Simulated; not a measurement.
Values are calculated unless marked as measured or tabulated.
Es LXXIX, configuration [Ar] 3d3. Level of theory: scalar-relativistic Kohn-Sham, LB94 model potential, spin-polarised, spherical densities, finite nucleus; open shells are filled with parallel spins first (spin-orbit coupling, left out, can overturn this in heavy ions); Fermi nuclear charge, rms radius 5.85 fm (estimated from 0.836 A^(1/3) + 0.57 fm) (a radial shooting solver on a logarithmic mesh with Libxc functionals).

Normalised radial functions P(r) = r R(r), r in bohr:

```
   r/bohr * 3d down (the largest magnitude, 3.01, reaches the edge; | marks zero)
0.0009653 *
 0.001198 *
 0.001487 *
 0.001831 *
 0.002272 *
  0.00282 *
   0.0035 *
 0.004309 *
 0.005348 *
 0.006637 *
 0.008171 |*
  0.01014 |*
  0.01259 | *
  0.01562 |  *
  0.01923 |     *
  0.02387 |        *
  0.02963 |             *
  0.03677 |                    *
  0.04527 |                            *
  0.05618 |                                      *
  0.06973 |                                               *
  0.08654 |                                                     *
   0.1066 |                                                      *
   0.1322 |                                                *
   0.1641 |                                    *
   0.2021 |                      *
   0.2508 |          *
   0.3113 |   *
   0.3863 |*
```

3d down (empty): eigenvalue -10402.3 eV, 0 radial nodes, <r> = 0.117 bohr, 90 % of the charge inside 0.179 bohr.

The run behind this took 0.18 s on one thread (processor not recorded).
